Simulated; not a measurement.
`BB[SiH2]C` + H–F → `BB[SiH2]F` + CH₄  (ligand exchange at the Si–C bond)

Computed with an electronic-structure code on PBE0-D4/def2-TZVP structures; ΔE is electronic, products minus reactants. CCSD(T)/CBS is the MP2 limit (def2-TZVPP, def2-QZVPP) plus CCSD(T) − MP2 in def2-TZVPP, frozen cores. This one scheme is used for every species. One conformer a species, not always the lowest.

```json
{"level": "CCSD/def2-SVP", "ΔE (kJ/mol)": "-139.8"}
{"level": "HF/def2-QZVPP", "ΔE (kJ/mol)": "-165.7"}
```

**Question.** What does CCSD(T)/CBS give? (Estimate.)

**Answer.** Computed: -135.0 kJ/mol. The listed levels differ from it by -4.8, -30.7 kJ/mol.

Largest T1 diagnostic among the species: 0.014.

From BLYP to BHLYP (50 % exact exchange), in def2-TZVPP and without D4, ΔE moves by −4.2 kJ/mol. The D4 term adds +6.3 kJ/mol with B3LYP and +3.5 kJ/mol with PBE0; it sums over pairs of atoms, weighted by their polarisabilities, and B3LYP, whose exchange is more repulsive, gets the larger term.

B3LYP here is the variant with VWN-RPA as its local correlation; programs differ in this.

CCSD(T)/CBS has its own doubt, a few kJ/mol and more with outer-core shells, so smaller differences from it don't rank the levels.

Wall-clock times of runs on species here (2 to 12 atoms): CCSD(T)/def2-SVP single point (4 runs), 0.15 to 4.8 s each; PBE0-D4/def2-TZVP vibrational analysis (4 runs), 1.2 s to 3.5 min each. They ran on 2 threads of Arm Neoverse V1 (where recorded). Some hosts were shared, and the program was a development build.
